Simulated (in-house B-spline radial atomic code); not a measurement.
# Np: [Xe] 4f14 5d10 (5f5/2)1 (5f7/2)3 6s2 (6p1/2)2 (6p3/2)3 (6d3/2)1 7s2 (7p1/2)1 (an excited or competing configuration)

All numbers are computed (Dirac-Hartree-Fock, average of the jj configuration; Fermi nucleus of rms radius 5.74355 fm) with a B-spline radial code for spherical atoms, not measured.

Z_r = [3n² - l(l+1)]/(2<r>); Z_e = n√(-2ε); the last column is Slater's effective charge. Values are occupation-weighted means over j. An effective charge above Z reflects the relativistic contraction of the inner shells.

```csv
shell,electrons,ε (eV),<r> (bohr),Z_r,Z_e,Slater
1s,2,-119550,0.01344,111.61,93.74,92.70
2s,2,-22615,0.05559,107.93,81.54,88.85
2p,6,-19093,0.05189,96.35,74.92,88.85
3s,2,-5819.3,0.1447,93.31,62.04,81.75
3p,6,-4815,0.1483,84.29,56.44,81.75
3d,10,-3797.4,0.1366,76.87,50.12,71.85
4s,2,-1543,0.3143,76.36,42.60,65.25
4p,6,-1205.2,0.3362,68.41,37.65,65.25
4d,10,-821.43,0.351,59.83,31.08,53.85
4f,14,-436.69,0.3472,51.84,22.66,42.45
5s,2,-363.63,0.6577,57.02,25.85,35.35
5p,6,-254.55,0.7344,49.70,21.63,35.35
5d,10,-124.34,0.8647,39.90,15.12,21.85
6s,2,-63.826,1.447,37.33,13.00,12.20
6p,5,-35.45,1.735,30.54,9.68,12.20
5f,4,-14.428,1.329,23.70,5.15,13.95
6d,1,-8.0018,2.788,18.29,4.60,4.00
7s,2,-7.303,3.932,18.70,5.13,3.50
7p,1,-4.5176,4.919,14.74,4.03,3.50
```

The least bound orbital is 7p1/2 at -4.518 eV, and it is also the most diffuse (<r> = 4.919 bohr). The part-filled 6p shell lies below the filled 7s shell in orbital energy.

For the 1s electron the small component carries 13.1 % of the norm, the zero-frequency Breit interaction raises the level by 530.7 eV, self-energy by 365.8 eV, and vacuum polarisation lowers it by 92.7 eV.

Cost: the run behind this needed 2.4 s of wall time on one thread (processor not recorded).
